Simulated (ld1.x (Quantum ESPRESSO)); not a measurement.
## PBE PAW dataset for manganese (Mn), fully relativistic all-electron reference.

ld1.x (Quantum ESPRESSO) 7.5 was run on this input:

```
&input
   title='Mn', zed=25., rel=2, dft='PBE', iswitch=3,
   config='[Ar] 3d5 4s2 4p0', rel_dist='average',
   nld=5, rlderiv=3.05, eminld=-2.0, emaxld=5.0, deld=0.02
 /
 &inputp
   pseudotype=3, lpaw=.true., tm=.true., lloc=-1, rcloc=1.10,
   nlcc=.true., new_core_ps=.true.,
   which_augfun='BESSEL', rmatch_augfun=0.90,
   file_pseudopw='Mn.UPF', file_wfcaegen='ae.wfc', file_wfcncgen='nc.wfc', file_beta='beta', file_chi='chi', file_wfcusgen='us.wfc'
 /
6
4S  1  0   2.00   0.00  2.00  2.25  0.0
4S  1  0   0.00   1.55  2.00  2.25  0.0
4P  2  1   0.00   0.00  2.10  2.80  0.0
4P  2  1   0.00   0.55  2.10  2.80  0.0
3D  3  2   5.00   0.00  0.90  1.00  0.0
3D  3  2   0.00   1.20  0.90  1.00  0.0
 &test
   configts(1)='3d5 4s2 4p0'
 /
```

Command:

```bash
ld1.x < Mn.in > Mn.out
```

Output (shortened: banner, matrices, multipoles, cross overlaps and the repeated all-electron block are left out):

```
Program LD1 v.7.5
     --------------------------- All-electron run ----------------------------

     Mn
     dirac relativistic calculation

     atomic number is 25.00
     dft =PBE   lsd =0 sic =0 latt =0  beta=0.20 tr2=1.0E-14
     Exchange-correlation= PBE
                           (   1   4   3   4   0   0   0)
     mesh =1187 r(mesh) = 100.09544 a.u. xmin = -7.00 dx = 0.01250
     1 Ry =  13.60569312 eV, c = 137.03599908

     n l j   nl                  e(Ry)          e(Ha)          e(eV)
     Spin orbit split results
     1 0 0.5 1S 1( 2.00)      -472.4669      -236.2334     -6428.2392
     2 0 0.5 2S 1( 2.00)       -54.6644       -27.3322      -743.7468
     2 1 0.5 2P 1( 2.00)       -46.8165       -23.4083      -636.9713
     2 1 1.5 2P 1( 4.00)       -46.0499       -23.0250      -626.5414
     3 0 0.5 3S 1( 2.00)        -6.3107        -3.1553       -85.8609
     3 1 0.5 3P 1( 2.00)        -4.0742        -2.0371       -55.4317
     3 1 1.5 3P 1( 4.00)        -3.9808        -1.9904       -54.1614
     3 2 1.5 3D 1( 2.00)        -0.5029        -0.2514        -6.8423
     3 2 2.5 3D 1( 3.00)        -0.4942        -0.2471        -6.7243
     4 0 0.5 4S 1( 2.00)        -0.3753        -0.1877        -5.1064
     4 1 0.5 4P 1( 0.00)        -0.1027        -0.0513        -1.3968
     4 1 1.5 4P 1( 0.00)        -0.0998        -0.0499        -1.3575
     Averaged results
     1 0     1S 1( 2.00)      -472.4669      -236.2334     -6428.2392
     2 0     2S 1( 2.00)       -54.6644       -27.3322      -743.7468
     2 1     2P 1( 6.00)       -46.3055       -23.1527      -630.0180
     3 0     3S 1( 2.00)        -6.3107        -3.1553       -85.8609
     3 1     3P 1( 6.00)        -4.0119        -2.0060       -54.5848
     3 2     3D 1( 5.00)        -0.4977        -0.2488        -6.7715
     4 0     4S 1( 2.00)        -0.3753        -0.1877        -5.1064
     4 1     4P 1( 0.00)        -0.1007        -0.0504        -1.3706

     final scf error:  1.3E-15 reached in  30 iterations

     Etot =   -2316.634342 Ry,   -1158.317171 Ha,  -31519.415932 eV

     Ekin =    2346.319958 Ry,    1173.159979 Ha,   31923.309322 eV
     Encl =   -5534.502540 Ry,   -2767.251270 Ha,  -75300.743143 eV
     Eh   =     975.459179 Ry,     487.729589 Ha,   13271.798238 eV
     Exc  =    -103.910939 Ry,     -51.955470 Ha,   -1413.780349 eV

     normalization and overlap integrals

     s(1S/1S) =  1.000000  <r> =   0.0609  <r2> =    0.0050  r(max) =   0.0400
     s(2S/2S) =  1.000000  <r> =   0.2792  <r2> =    0.0922  r(max) =   0.2331
     s(2P/2P) =  1.000000  <r> =   0.2451  <r2> =    0.0740  r(max) =   0.1861
     s(2P/2P) =  1.000000  <r> =   0.2480  <r2> =    0.0756  r(max) =   0.1885
     s(3S/3S) =  1.000000  <r> =   0.8514  <r2> =    0.8370  r(max) =   0.7361
     s(3P/3P) =  1.000000  <r> =   0.8981  <r2> =    0.9519  r(max) =   0.7454
     s(3P/3P) =  1.000000  <r> =   0.9072  <r2> =    0.9713  r(max) =   0.7547
     s(3D/3D) =  1.000000  <r> =   1.2193  <r2> =    2.0143  r(max) =   0.7642
     s(3D/3D) =  1.000000  <r> =   1.2261  <r2> =    2.0387  r(max) =   0.7642
     s(4S/4S) =  1.000000  <r> =   3.0942  <r2> =   11.1387  r(max) =   2.5058
     s(4P/4P) =  1.000000  <r> =   4.5013  <r2> =   24.3436  r(max) =   3.3825
     s(4P/4P) =  1.000000  <r> =   4.5528  <r2> =   24.9012  r(max) =   3.4251

     ------------------------ End of All-electron run ------------------------

     --------------------- Generating PAW atomic setup --------------------

      Generating local potential from pseudized AE potential:
      Matching radius rcloc =   1.1000

      Local pseudo, rcloc= 1.112 Estimated cut-off energy=    20.04 Ry

      Computing core charge for nlcc:

       r > 1.08 : true rho core
      Core charge pseudized with two Bessel functions
      Integrated core pseudo-charge :  10.43

     Fully relativistic calculation: |psi|^2

     Wfc 4S LC norm =  0.99997165 SC norm =  0.00002658 missing  0.00000176
     Speed at rcutus      0.533 a.u.,  v/c =  0.003889,  (v/c)^2 =  0.00001512

     Wfc 4P LC norm =  0.99998670 SC norm =  0.00001315 missing  0.00000014
     Speed at rcutus      0.372 a.u.,  v/c =  0.002714,  (v/c)^2 =  0.00000736

     Wfc 4P LC norm =  0.99998700 SC norm =  0.00001016 missing  0.00000284
     Speed at rcutus      0.368 a.u.,  v/c =  0.002689,  (v/c)^2 =  0.00000723

     Wfc 3D LC norm =  0.99983517 SC norm =  0.00016482 missing  0.00000001
     Speed at rcutus      2.184 a.u.,  v/c =  0.015939,  (v/c)^2 =  0.00025405

     Wfc 3D LC norm =  0.99983639 SC norm =  0.00016320 missing  0.00000041
     Speed at rcutus      2.183 a.u.,  v/c =  0.015932,  (v/c)^2 =  0.00025383
      Wfc-us  4S rcutus= 2.239  Estimated cut-off energy=     8.53 Ry
      Wfc-us  4S rcutus= 2.239  Estimated cut-off energy=    11.82 Ry
      Wfc-us  4P rcutus= 2.804  Estimated cut-off energy=     9.25 Ry
      Wfc-us  4P rcutus= 2.804  Estimated cut-off energy=     9.23 Ry
      Wfc-us  4P rcutus= 2.804  Estimated cut-off energy=    10.34 Ry
      Wfc-us  4P rcutus= 2.804  Estimated cut-off energy=    10.30 Ry
      Wfc-us  3D rcutus= 1.006  Estimated cut-off energy=   111.44 Ry
      Wfc-us  3D rcutus= 1.006  Estimated cut-off energy=   111.41 Ry
      Wfc-us  3D rcutus= 1.006  Estimated cut-off energy=   117.84 Ry
      Wfc-us  3D rcutus= 1.006  Estimated cut-off energy=   117.73 Ry

     Required augmentation: BESSEL   radius:    0.900000
     Suggested rho cutoff for augmentation: 119.79 Ry

     Estimated PAW energy = -123.759559 Ryd

     ------------------- End of pseudopotential generation -------------------

     Computing logarithmic derivative in   3.04163
     Computing logarithmic derivative in   3.04163
     Computing the partial wave expansion
     R is outside the sphere for l=    0 j= 0.50
     R is outside the sphere for l=    0 j= 0.50
     R is outside the sphere for l=    1 j= 0.50
     R is outside the sphere for l=    1 j= 0.50
     R is outside the sphere for l=    1 j= 1.50
     R is outside the sphere for l=    1 j= 1.50
     R is outside the sphere for l=    2 j= 1.50
     R is outside the sphere for l=    2 j= 1.50
     R is outside the sphere for l=    2 j= 2.50
     R is outside the sphere for l=    2 j= 2.50

     ---------------------- Testing the pseudopotential ----------------------

     Mn
     dirac relativistic calculation

     atomic number is 25.00   valence charge is  7.00
     dft = SLA  PW   PBX  PBC   lsd =0 sic =0 latt =0  beta=0.20 tr2=1.0E-14
     mesh =1187 r(mesh) = 100.09544 xmin = -7.00 dx = 0.01250

     n l  j  nl             e AE (Ry)       e PS (Ry)    De AE-PS (Ry)
     3 2 1.5 3D   1( 2.00)       -0.50290       -0.50286       -0.00004
     3 2 2.5 3D   1( 3.00)       -0.49423       -0.49426        0.00003
     1 0 0.5 4S   1( 2.00)       -0.37531       -0.37532        0.00000
     2 1 0.5 4P   1( 0.00)       -0.10266       -0.10266       -0.00000
     2 1 1.5 4P   1( 0.00)       -0.09977       -0.09977        0.00000

     eps = 1.3E-16  iter =  4

     Etot =   -2316.634342 Ry,   -1158.317171 Ha,  -31519.415932 eV
     Etotps =  -123.759556 Ry,     -61.879778 Ha,   -1683.834546 eV

     Ekin =      66.005577 Ry,      33.002789 Ha,     898.051626 eV
     Encl =    -113.764015 Ry,     -56.882007 Ha,   -1547.838276 eV
     Ehrt =      27.909816 Ry,      13.954908 Ha,     379.732393 eV
     Ecxc =    -103.910935 Ry,     -51.955467 Ha,   -1413.780289 eV
     (Ecc =     -19.679078 Ry,      -9.839539 Ha,    -267.747494 eV)

     ---------------------- End of pseudopotential test ----------------------
```

Generation and configuration tests took about 2.2 s on one core of a shared server CPU.

Transferability test of the new file with ld1.x, input:

```
&input
   title='Mn', zed=25., rel=2, dft='PBE', iswitch=2,
   config='[Ar] 3d5 4s2 4p0', rel_dist='average'
 /
 &test
   file_pseudo='Mn.UPF', nconf=8,
   configts(1)='3d5 4s2 4p0',
   configts(2)='3d5 4s1 4p0',
   configts(3)='3d5 4s0 4p0',
   configts(4)='3d4 4s0 4p0',
   configts(5)='3d5 4s1 4p1',
   configts(6)='3d5.5 4s1.5 4p0',
   configts(7)='3d5 4s1.5 4p0',
   configts(8)='3d5 4s0 4p2'
 /
```

```bash
ld1.x < Mn.test.in > Mn.test.out
```

Pseudopotential blocks of its output, shortened (energy terms left out; the distinct warnings before each block abridged to one line each):

```
     ---------------------- Testing the pseudopotential ----------------------

     n l  j  nl             e AE (Ry)       e PS (Ry)    De AE-PS (Ry)
     3 2 1.5 3D   1( 2.00)       -0.50290       -0.50286       -0.00004
     3 2 2.5 3D   1( 3.00)       -0.49423       -0.49426        0.00003
     1 0 0.5 4S   1( 2.00)       -0.37531       -0.37532        0.00000
     2 1 0.5 4P   1( 0.00)       -0.10266       -0.10266       -0.00000
     2 1 1.5 4P   1( 0.00)       -0.09977       -0.09977        0.00000

     eps = 1.3E-16  iter =  4

     Etot =   -2316.634342 Ry,   -1158.317171 Ha,  -31519.415932 eV
     Etotps =  -123.759556 Ry,     -61.879778 Ha,   -1683.834546 eV

     ---------------------- End of pseudopotential test ----------------------

          ---------------------- Testing the pseudopotential ----------------------

     n l  j  nl             e AE (Ry)       e PS (Ry)    De AE-PS (Ry)
     3 2 1.5 3D   1( 2.00)       -1.10100       -1.10029       -0.00071
     3 2 2.5 3D   1( 3.00)       -1.09216       -1.09154       -0.00062
     1 0 0.5 4S   1( 1.00)       -0.87291       -0.87288       -0.00003
     2 1 0.5 4P   1( 0.00)       -0.53219       -0.53183       -0.00036
     2 1 1.5 4P   1( 0.00)       -0.52692       -0.52659       -0.00033

     eps = 3.1E-16  iter = 11

     Etot =   -2316.015773 Ry,   -1158.007886 Ha,  -31510.999874 eV
     Etotps =  -123.140899 Ry,     -61.570449 Ha,   -1675.417281 eV
     dEtot_ae =       0.618569 Ry
     dEtot_ps =       0.618658 Ry,   Delta E=      -0.000089 Ry

     ---------------------- End of pseudopotential test ----------------------

          Warning: n=2, l=1 expected 0 nodes, found 1
     ---------------------- Testing the pseudopotential ----------------------

     n l  j  nl             e AE (Ry)       e PS (Ry)    De AE-PS (Ry)
     3 2 1.5 3D   1( 2.00)       -1.79275       -1.79317        0.00042
     3 2 2.5 3D   1( 3.00)       -1.78368       -1.78418        0.00051
     1 0 0.5 4S   1( 0.00)       -1.42849       -1.42783       -0.00066
     2 1 0.5 4P   1( 0.00)       -1.02628       -1.02628        0.00000
     2 1 1.5 4P   1( 0.00)       -1.01851       -1.01851        0.00000

     eps = 4.0E-15  iter = 16

     Etot =   -2314.869273 Ry,   -1157.434636 Ha,  -31495.400945 eV
     Etotps =  -121.994505 Ry,     -60.997253 Ha,   -1659.819804 eV
     dEtot_ae =       1.765069 Ry
     dEtot_ps =       1.765051 Ry,   Delta E=       0.000018 Ry

     ---------------------- End of pseudopotential test ----------------------

          ---------------------- Testing the pseudopotential ----------------------

     n l  j  nl             e AE (Ry)       e PS (Ry)    De AE-PS (Ry)
     3 2 1.5 3D   1( 1.60)       -3.03450       -3.09347        0.05897  !
     3 2 2.5 3D   1( 2.40)       -3.02412       -3.08291        0.05879  !
     1 0 0.5 4S   1( 0.00)       -2.21704       -2.22786        0.01083  !
     2 1 0.5 4P   1( 0.00)       -1.72892       -1.72892        0.00000
     2 1 1.5 4P   1( 0.00)       -1.71727       -1.71727        0.00000

     eps = 8.3E-15  iter = 12

     Etot =   -2312.479183 Ry,   -1156.239591 Ha,  -31462.882114 eV
     Etotps =  -119.579428 Ry,     -59.789714 Ha,   -1626.961005 eV
     dEtot_ae =       4.155159 Ry
     dEtot_ps =       4.180128 Ry,   Delta E=      -0.024969 Ry

     ---------------------- End of pseudopotential test ----------------------

          ---------------------- Testing the pseudopotential ----------------------

     n l  j  nl             e AE (Ry)       e PS (Ry)    De AE-PS (Ry)
     3 2 1.5 3D   1( 2.00)       -0.61784       -0.61733       -0.00051
     3 2 2.5 3D   1( 3.00)       -0.60908       -0.60864       -0.00044
     1 0 0.5 4S   1( 1.00)       -0.44780       -0.44789        0.00009
     2 1 0.5 4P   1( 0.33)       -0.15798       -0.15806        0.00008
     2 1 1.5 4P   1( 0.67)       -0.15457       -0.15465        0.00008

     eps = 4.6E-15  iter = 13

     Etot =   -2316.350858 Ry,   -1158.175429 Ha,  -31515.558942 eV
     Etotps =  -123.476090 Ry,     -61.738045 Ha,   -1679.977795 eV
     dEtot_ae =       0.283484 Ry
     dEtot_ps =       0.283466 Ry,   Delta E=       0.000018 Ry

     ---------------------- End of pseudopotential test ----------------------

          ---------------------- Testing the pseudopotential ----------------------

     n l  j  nl             e AE (Ry)       e PS (Ry)    De AE-PS (Ry)
     3 2 1.5 3D   1( 2.20)       -0.36443       -0.35959       -0.00485
     3 2 2.5 3D   1( 3.30)       -0.35629       -0.35158       -0.00471
     1 0 0.5 4S   1( 1.50)       -0.33677       -0.33767        0.00090
     2 1 0.5 4P   1( 0.00)       -0.08448       -0.08490        0.00042
     2 1 1.5 4P   1( 0.00)       -0.08208       -0.08208        0.00000

     eps = 5.6E-15  iter =  9

     Etot =   -2316.669757 Ry,   -1158.334879 Ha,  -31519.897787 eV
     Etotps =  -123.793296 Ry,     -61.896648 Ha,   -1684.293596 eV
     dEtot_ae =      -0.035416 Ry
     dEtot_ps =      -0.033740 Ry,   Delta E=      -0.001676 Ry

     ---------------------- End of pseudopotential test ----------------------

          ---------------------- Testing the pseudopotential ----------------------

     n l  j  nl             e AE (Ry)       e PS (Ry)    De AE-PS (Ry)
     3 2 1.5 3D   1( 2.00)       -0.78887       -0.78840       -0.00047
     3 2 2.5 3D   1( 3.00)       -0.78013       -0.77974       -0.00039
     1 0 0.5 4S   1( 1.50)       -0.61581       -0.61583        0.00002
     2 1 0.5 4P   1( 0.00)       -0.30695       -0.30684       -0.00011
     2 1 1.5 4P   1( 0.00)       -0.30284       -0.30273       -0.00010

     eps = 8.1E-15  iter = 10

     Etot =   -2316.387337 Ry,   -1158.193668 Ha,  -31516.055261 eV
     Etotps =  -123.512510 Ry,     -61.756255 Ha,   -1680.473312 eV
     dEtot_ae =       0.247005 Ry
     dEtot_ps =       0.247046 Ry,   Delta E=      -0.000041 Ry

     ---------------------- End of pseudopotential test ----------------------

          BEWARE! Errors in PS-KS equations
     ---------------------- Testing the pseudopotential ----------------------

     n l  j  nl             e AE (Ry)       e PS (Ry)    De AE-PS (Ry)
     3 2 1.5 3D   1( 2.00)       -0.71793       -1.38241        0.66447  !
     3 2 2.5 3D   1( 3.00)       -0.70908       -1.37349        0.66442  !
     1 0 0.5 4S   1( 0.00)       -0.50646       -0.65840        0.15194  !
     2 1 0.5 4P   1( 0.67)       -0.20306       -0.26366        0.06059  !
     2 1 1.5 4P   1( 1.33)       -0.19920       -0.24047        0.04128  !

     eps = 4.4E-15  iter = 42

     Etot =   -2316.051580 Ry,   -1158.025790 Ha,  -31511.487050 eV
     Etotps =  -122.650021 Ry,     -61.325011 Ha,   -1668.738548 eV
     dEtot_ae =       0.582762 Ry
     dEtot_ps =       1.109535 Ry,   Delta E=      -0.526773 Ry

     ---------------------- End of pseudopotential test ----------------------
```
